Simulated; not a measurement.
Results of a calculation; reference values are marked as such.
Polarisability of the nobelium ion No3+, [Rn] 5f13, at imaginary frequency. Level of theory: scalar-relativistic Kohn-Sham, LDA (Slater exchange, Perdew-Wang correlation), spin-polarised, spherical densities, finite nucleus; open shells are filled with parallel spins first (spin-orbit coupling, left out, can overturn this in heavy ions); Fermi nuclear charge, rms radius 5.9 fm (estimated from 0.836 A^(1/3) + 0.57 fm) (a radial shooting solver on a logarithmic mesh with Libxc functionals). Response by self-consistent Sternheimer equations with the Hartree and adiabatic LDA kernel, the relativistic mass of each level held fixed and spin-orbit coupling left out.

w (hartree),alpha1(iw) (bohr^3)
0.00266,6.244
0.0143,6.243
0.0360,6.236
0.0697,6.215
0.118,6.163
0.186,6.052
0.280,5.844
0.413,5.493
0.605,4.963
0.892,4.223
1.35,3.276
2.12,2.218
3.59,1.238
6.94,0.5062
17.5,0.1167

Static values: alpha1 = 6.244 bohr^3 (0.9253 angstrom^3; uncoupled 13.75). C6 = 43.21, triple-dipole C9 = 183.8 atomic units. One-pole (London) frequency 4 C6 / (3 alpha1^2) = 1.478 hartree, against 1.348 for minus the highest occupied eigenvalue.

Timing: the calculation behind this took 1.7 s of wall time on one thread (processor not recorded).
